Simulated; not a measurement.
A set of 12 reactions (substitution), with CCSD(T)/CBS values in kJ/mol:

```tsv
reaction	ΔE
`C=CS[SiH2]C` + `[SiH3]O[SiH2]S` → `CS[SiH2]O[SiH3]` + `C=CS[SiH3]`	58.3
`[CH3][AlH][Cl]` + `[GeH3][SeH]` → `C[Se][GeH3]` + `[AlH2][Cl]`	53.7
`BN[SiH2]C=C` + `C#CCO` → `C#CCOC=C` + `BN[SiH3]`	56.6
`C#CCCF` + `CSS` → `CSSCF` + `C#CC`	-7.2
`N[SiH2]C1O[SiH2]1` + `CBO` → `CBOC1O[SiH2]1` + `N[SiH3]`	75.4
`CC(C)[NH][Hf]([F])([Cl])[Cl]` + `OB(O)F` → `CC(C)OB(O)F` + `[NH2][Hf]([F])([Cl])[Cl]`	13.8
`BCO[SiH3]` + `N[SiH3]` → `BCN[SiH3]` + `O[SiH3]`	-16.7
`C=CCOC(C)=O` + `[OH][InH2]` → `C=C[O][InH2]` + `COC(C)=O`	26.8
`[CH3][K]` + `[NH2][SnH2][OH]` → `C[NH][SnH2][OH]` + `[KH]`	43.6
`CB(F)C(O)S` + CH₃SH → `CSC(O)S` + `CBF`	41.4
`C[O][Hf]([NH2])([OH])[OH]` + CH₃NH₂ → `CNC` + `[NH2][Hf]([OH])([OH])[OH]`	-23.2
`O[C@@H](F)[Si@H](O)F` + `C[SeH]` → `C[Se]C(O)F` + `O[SiH2]F`	19.1
```

Isolated molecules relaxed with PBE0-D4/def2-TZVP; ΔE leaves out vibrations. CCSD(T)/CBS is the MP2 limit (def2-TZVPP, def2-QZVPP) plus CCSD(T) − MP2 in def2-TZVPP, frozen cores. This one scheme is used for every species. Functionals use def2-TZVPP. def2 core potentials past Kr. For Ge, Hf, In, K, Se, Sn outer-core shells are correlated without core-valence functions, which leaves a few kJ/mol of doubt a bond. Scalar relativity is left out up to krypton. Each species was taken in one conformer, which may not be the lowest. Close contacts that the SMILES don't draw, and that count in the energies: S···B 2.43 Å in `CB(F)C(O)S`.

(1) Give the mean, mean absolute and largest difference (level minus CCSD(T)/CBS, kJ/mol) for: PBE-D4, r2SCAN-D4, ωB97X-V, ωB97M-V, PBE, r2SCAN, PBE0, HF/def2-TZVPP, HF/def2-QZVPP, MP2/def2-QZVPP, SCS-MP2/def2-QZVPP, HF/CBS(def2), MP2/CBS(def2), CCSD/CBS(def2). (An estimate is asked.)

The largest T1 diagnostic in the set is 0.017, for `[KH]` (customary mark 0.02).

CCSD(T)/CBS is a level of theory with its own doubt, and the functionals carry their triple-zeta basis error, so these figures describe this set and don't rank the functionals.

Results:

(1) The program gave:
```csv
level,mean,mean absolute,largest
PBE-D4,-3.0,5.4,-11.2
r2SCAN-D4,-1.8,6.0,-11.8
ωB97X-V,-3.5,5.0,-14.6
ωB97M-V,-1.2,4.0,-8.6
PBE,-2.6,5.8,-12.0
r2SCAN,-1.7,6.1,-12.4
PBE0,-1.8,4.9,-9.7
HF/def2-TZVPP,-4.0,9.2,-22.8
HF/def2-QZVPP,-4.1,9.2,-22.3
MP2/def2-QZVPP,0.5,3.3,7.2
SCS-MP2/def2-QZVPP,-0.8,1.7,-4.4
HF/CBS(def2),-4.1,9.2,-22.3
MP2/CBS(def2),0.5,4.1,8.4
CCSD/CBS(def2),0.2,1.2,3.2
```

Wall-clock times of runs on species here (2 to 16 atoms): PBE-D4/def2-TZVPP single point (47 runs), 0.4 to 8.5 s each on 2 to 4 threads, plus one NVIDIA H100 GPU for 4 of the runs; B97M-V/def2-TZVPP single point (38 runs), 0.9 to 17 s each on 2 to 4 threads, plus one NVIDIA H100 GPU for 2 of the runs; MP2/def2-QZVPP single point (37 runs), 3.8 to 44 s each on 2 to 4 threads, plus one NVIDIA H100 GPU for 4 of the runs; PBE0-D4/def2-TZVP vibrational analysis (38 runs), 2.9 s to 10 min each on 2 to 4 threads, plus one NVIDIA H100 GPU for 3 of the runs. They ran on various AMD EPYC, Arm Neoverse and Intel Xeon processors (where recorded). Some hosts and some GPUs were shared, so the times are rough. The program was a development build.
